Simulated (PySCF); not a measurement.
Highest harmonic wavenumber (cm⁻¹) of eight compounds of closed-shell metals: PBE-D3(BJ) beside ωB97X-D3(BJ), computed with PySCF for isolated molecules in the bases named; differences from unrounded values. The eight are the first of their class met in an unordered collection, after screening for sound electronic states; none was chosen by its value. Each level has its own optimised geometry.

```csv
molecule,basis,ωB97X-D3(BJ),PBE-D3(BJ),difference
"Al(H)(NMe2)(SH) (C₂H₈AlNS), SMILES C[N](C)[AlH][SH]",def2-SVP,3141,3039,-103
"Ga(OH)2(PH2) (GaH₄O₂P), SMILES [OH][Ga]([OH])[PH2]",def2-SVP,3927,3733,-194
"Al(Br)(vinyl)(NH2) (C2H5AlBrN), SMILES [Al]([Br])([NH2])[CH]=C",def2-SVP,3714,3597,-117
"Al(Cl)(OMe)(NH2) (CH₅AlClNO), SMILES C[O][Al]([NH2])[Cl]",def2-SVP,3725,3614,-111
"Be(NMe2)(SeH) (C₂H₇BeNSe), SMILES [Be]([SeH])[N](C)C",def2-SVP,3137,3039,-98
"AlF₂H₃O₂Si, SMILES [OH][Al]([OH])[SiH](F)F",def2-SVP,4014,3829,-186
"Al(AsH2)2(F) (AlAs2FH4), SMILES [F][Al]([AsH2])[AsH2]",def2-SVP,2264,2130,-134
"Ga(H)2(NMe2) (C₂H₈GaN), SMILES C[N]([GaH2])C",def2-SVP,3149,3051,-98
```

PBE-D3(BJ) lies below ωB97X-D3(BJ) in 8 and above it in 0 of the eight; the mean signed difference is -130 and the largest -194 cm⁻¹.
